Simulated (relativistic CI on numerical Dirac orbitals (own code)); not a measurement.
**Radial parameters of Bk⁷²⁺**

Calculated at this level of theory: Dirac-Coulomb-Breit CI, orbitals from a KLI potential per configuration, model QED (radiative potential, 1s self-energy scaled to tabulated hydrogen-like ionisation energies), unscaled Slater integrals (own radial code, finite nucleus).

Slater integrals F^k, G^k are unscaled and averaged over j, outside the closed core [Ne]; ζ comes from projecting the Hamiltonian with its Breit term on Σ l·s of the shell.

- 3s²3p⁶3d⁷: F^2(3d,3d) = 830140, F^4(3d,3d) = 536020, ζ(3d) = 805360 cm⁻¹; <r>(3d) = 0.1229, <r^2>(3d) = 0.0175 (bohr units).
- 3s²3p⁵3d⁸: ζ(3p) = 6.7367e+06, F^2(3d,3d) = 829400, F^4(3d,3d) = 535520, F^2(3p,3d) = 724250, G^1(3p,3d) = 773270, G^3(3p,3d) = 513820, ζ(3d) = 801130 cm⁻¹; <r>(3p) = 0.1345, <r^2>(3p) = 0.02113, <r>(3d) = 0.123, <r^2>(3d) = 0.01752 (bohr units).
- 3s²3p⁴3d⁹: F^2(3p,3p) = 711850, ζ(3p) = 6.7359e+06, F^2(3p,3d) = 723910, G^1(3p,3d) = 773320, G^3(3p,3d) = 513730, ζ(3d) = 796920 cm⁻¹; <r>(3p) = 0.1346, <r^2>(3p) = 0.02115, <r>(3d) = 0.123, <r^2>(3d) = 0.01755 (bohr units).

Problem. Give the Racah parameters of the d shell in 3s²3p⁶3d⁷.

Solution. B = F²/49 − 5F⁴/441 = 10864 cm⁻¹ and C = 35F⁴/441 = 42542 cm⁻¹.

Averages of the first 10 configurations, taken without configuration mixing, which lowers the lowest level and can move excited configurations by several eV; other configurations of the list can lie among them:

```json
{"Configuration": "3s²3p⁶3d⁷", "Parity": "even", "States": "120", "Average energy above the lowest level (eV)": "317.1"}
{"Configuration": "3s²3p⁵3d⁸", "Parity": "odd", "States": "270", "Average energy above the lowest level (eV)": "1400.7"}
{"Configuration": "3s²3p⁴3d⁹", "Parity": "even", "States": "150", "Average energy above the lowest level (eV)": "2496.1"}
{"Configuration": "3s3p⁶3d⁸", "Parity": "even", "States": "90", "Average energy above the lowest level (eV)": "2606.7"}
{"Configuration": "3p⁶3d⁹", "Parity": "even", "States": "10", "Average energy above the lowest level (eV)": "4912.0"}
{"Configuration": "3s3p⁵3d⁹", "Parity": "odd", "States": "120", "Average energy above the lowest level (eV)": "3687.8"}
{"Configuration": "3s²3p⁶3d⁶4s", "Parity": "even", "States": "420", "Average energy above the lowest level (eV)": "3652.0"}
{"Configuration": "3s²3p⁶3d⁶4p", "Parity": "odd", "States": "1260", "Average energy above the lowest level (eV)": "4112.6"}
{"Configuration": "3s²3p⁴3d⁸4s", "Parity": "even", "States": "1350", "Average energy above the lowest level (eV)": "5805.6"}
{"Configuration": "3s²3p⁶3d⁶4d", "Parity": "even", "States": "2100", "Average energy above the lowest level (eV)": "4531.4"}
```

The run behind this took 1 s of wall time on one thread (processor not recorded).
